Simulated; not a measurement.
Initial-state core-level shifts of the radon ion Rn+ when its valence configuration changes from [Hg] 6p5. Method: Dirac Kohn-Sham, PBEsol, spin-unpolarised, spherical densities, point nucleus; open shells fill j = l - 1/2 first; computed with a radial shooting solver on a logarithmic mesh with Libxc functionals. Shifts are changes of the shell-averaged eigenvalues in eV (positive: less bound).

| valence | 1s | 3p | 3d | 4s |
|---|---|---|---|---|
| [Xe] 4f14 5d10 6s1 6p6 | -2.086 | -2.021 | -2.018 | -2.019 |
| [Xe] 4f14 5d9 6s2 6p6 | -7.223 | -7.386 | -7.435 | -7.191 |
| [Xe] 4f13.5 5d10 6s2 6p5.5 | -11.780 | -13.936 | -13.880 | -11.990 |
| [Xe] 4f14 5d9.5 6s1.5 6p6 | -4.638 | -4.686 | -4.709 | -4.591 |

Cost: 5 timed runs behind this needed 0.19 s of wall time each, on one thread (processor not recorded).
